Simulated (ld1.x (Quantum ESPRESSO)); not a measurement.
Configuration tests for U (TM)

ld1.x (Quantum ESPRESSO) 7.5 input, shortened:

```
&input
   title='U', zed=92., rel=1, dft='PZ', iswitch=3,
   config='[Rn] 5f3 6d1 7s2 7p0'
 /
 &inputp
   pseudotype=2, tm=.true., lloc=-2, rcloc=3.90,
   nlcc=.false.
 /
4
6S  1  0   2.00   0.00  1.50  1.50  0.0
6P  2  1   6.00   0.00  3.20  3.20  0.0
6D  3  2   1.00   0.00  4.15  4.15  0.0
5F  4  3   3.00   0.00  1.10  1.10  0.0
 &test
   configts(1)='5f3 6s2 6p6 6d1 7s2 7p0'
 /
```

Occupied shells without a wave of their own: 7s. They enter only through the test configuration that unscreens the potential.

Energies are relative to the spin-unpolarised reference configuration 5f3 6s2 6p6 6d1 7s2 7p0; without spin polarisation the order of configurations can differ from experiment. Spin-polarised rows fill each open shell by Hund’s rule, majority spin first. Not all tests gave a result: 1 of 9 tests not solved or not reliable. Left out of the table: 5f3 6s2 6p6 6d2 7s1 7p0 (solver errors, printed error -1369 eV). The frozen-core shift is the all-electron ΔE with the core orbitals held at their reference shape minus the fully relaxed ΔE.

Give the all-electron excitation energy and the error of the potential for: 5f3 6s2 6p6 6d1 7s1 7p0; 5f3 6s2 6p6 6d1 7s0 7p0; 5f3 6s2 6p6 6d0 7s0 7p0; 5f3 6s1 6p6 6d1 7s2 7p0; 5f3 6s2 6p5 6d1 7s2 7p0; 5f3 6s2 6p6 6d1 7s1.5 7p0; 5f3 6s2 6p6 6d1 7s2 7p0 (spin-polarised); 5f3 6s2 6p6 6d1 7s1 7p0 (spin-polarised).

```tsv
valence configuration	charge	ΔE all-electron (eV)	error AE − PS (meV)	frozen-core shift (meV)
5f3 6s2 6p6 6d1 7s1 7p0	+1	6.931	+1544	+3.8
5f3 6s2 6p6 6d1 7s0 7p0	+2	19.277	+3850	+9.6
5f3 6s2 6p6 6d0 7s0 7p0	+3	37.639	+5143	+15
5f3 6s1 6p6 6d1 7s2 7p0	+1	53.093	-104	+54
5f3 6s2 6p5 6d1 7s2 7p0	+1	27.760	-87	+36
5f3 6s2 6p6 6d1 7s1.5 7p0	+0.5	2.819	+685	+1.7
5f3 6s2 6p6 6d1 7s2 7p0 (spin-polarised)	0	-1.339	+1284	+6.9
5f3 6s2 6p6 6d1 7s1 7p0 (spin-polarised)	+1	5.058	+2770	+9.9
```

Levels in the configuration 5f3 6s2 6p6 6d0 7s0 7p0:

```tsv
level	all-electron (eV)	pseudo (eV)
5f	-25.959	-24.172
6s	-70.797	-69.003
6p	-45.736	-44.020
```

These tests converged, but a pseudo level misses the all-electron one widely, so the file describes the atom poorly there or has found another state: 5f3 6s2 6p6 6d1 7s0 7p0: empty 7s by 2.8 eV (a node warning on the way); 5f3 6s2 6p6 6d0 7s0 7p0: empty 7s by 3.5 eV; 5f3 6s2 6p6 6d1 7s1.5 7p0: 7s by 1.5 eV.

The potential misses its own reference levels by up to 1.2 eV, so it is not fit for use.

Cost: the calculation behind this needed 8 s of wall time on one thread (processor not recorded).
